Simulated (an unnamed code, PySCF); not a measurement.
Molecule: CsCl, charge 0, multiplicity 1. 
Coordinates optimised at B3LYP-D3(BJ)/def2-TZVP (unnamed code):
```
Cl
Cs 1 2.9596
```

Dipole moments at this geometry, in debye (magnitudes).

```json
[
 {"level": "HF/def2-TZVPD", "program": "PySCF", "dipole (D)": "11.13"},
 {"level": "SVWN5/def2-TZVPD", "program": "unnamed code", "dipole (D)": "10.07"},
 {"level": "revPBE/def2-TZVPD", "program": "unnamed code", "dipole (D)": "10.20"},
 {"level": "M06-L/def2-TZVPD", "program": "PySCF", "dipole (D)": "10.61"},
 {"level": "B97M-V/def2-TZVPD", "program": "unnamed code", "dipole (D)": "10.60"},
 {"level": "PBE0/def2-TZVPD", "program": "unnamed code", "dipole (D)": "10.52"},
 {"level": "TPSSh/def2-TZVPD", "program": "PySCF", "dipole (D)": "10.44"},
 {"level": "r2SCAN0/def2-TZVPD", "program": "unnamed code", "dipole (D)": "10.68"},
 {"level": "M06-2X/def2-TZVPD", "program": "PySCF", "dipole (D)": "10.68"},
 {"level": "MN15/def2-TZVPD", "program": "PySCF", "dipole (D)": "10.70"},
 {"level": "HSE06/def2-TZVPD", "program": "unnamed code", "dipole (D)": "10.49"},
 {"level": "wB97M-V/def2-TZVPD", "program": "unnamed code", "dipole (D)": "10.76"},
 {"level": "wB97X-V/def2-TZVPD", "program": "unnamed code", "dipole (D)": "10.84"},
 {"level": "CCSD(T)/def2-SVPD", "program": "unnamed code", "dipole (D)": "11.34"}
]
```
